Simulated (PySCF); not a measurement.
Here is a job for PySCF.
```python
from pyscf import gto, scf, mcscf, mrpt
import numpy

mol = gto.M(
    atom='''
O    -0.00000000   -0.00000000   -1.68367357
C    -0.00000000   -0.00000000   -0.55245671
S     0.00000000    0.00000000    1.04900805
''',
    basis='def2-svp',
    charge=1,
    spin=1,
    verbose=4,
)

mf = scf.ROHF(mol)
mf.kernel()
mc = mcscf.CASCI(mf, 3, 3)
mc.fix_spin_(ss=0.75)
mc.kernel()
occ = numpy.linalg.eigvalsh(mc.fcisolver.make_rdm1(mc.ci, mc.ncas, mc.nelecas))[::-1]
ss = mc.fcisolver.spin_square(mc.ci, mc.ncas, mc.nelecas)[0]
print('natural occupations', occ.round(4), ' <S^2>', round(ss, 4))
e2 = mrpt.NEVPT(mc).kernel()
print('E(NEVPT2) = %.10f' % (mc.e_tot + e2))
```

Question: What does this run give for the SCF-reference Mulliken (on the basis functions themselves) charges in atom order, nuclear repulsion energy?

Answer: 
* **SCF-reference Mulliken (on the basis functions themselves) charges in atom order**: O1 0.05, C2 0.46, S3 0.49
* **nuclear repulsion energy**: 78.9626 Eh

These values belong to the state on which the SCF converged, which isn't shown to be the lowest.
